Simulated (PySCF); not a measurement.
## Removing the step error of a finite difference

System: C3H8Zn (SMILES C[CH2][Zn][CH3]), singlet, geometry from GFN2-xTB (such geometries of metal compounds can be far from the true shape). Level: HF/6-31G, polarisability run with PySCF. Sums are taken with unrounded values, so a last digit can differ.

Second differences of the energy in a field along z gave a polarisability along z of 54.446 bohr³ at step 0.005 and 54.915 bohr³ at step 0.02 (atomic units).

Extrapolate to zero step.

The leading error of a symmetric difference goes as h², so A(h) = A0 + c h². Then c = (54.915 - (54.446))/(0.02² - 0.005²) = 1250 (atomic units) and A0 = 54.446 - c × 0.005² = 54.415 bohr³. The analytic value from the same program and level is 54.416 bohr³: the smaller step missed it by 0.030, the extrapolation by -0.001.
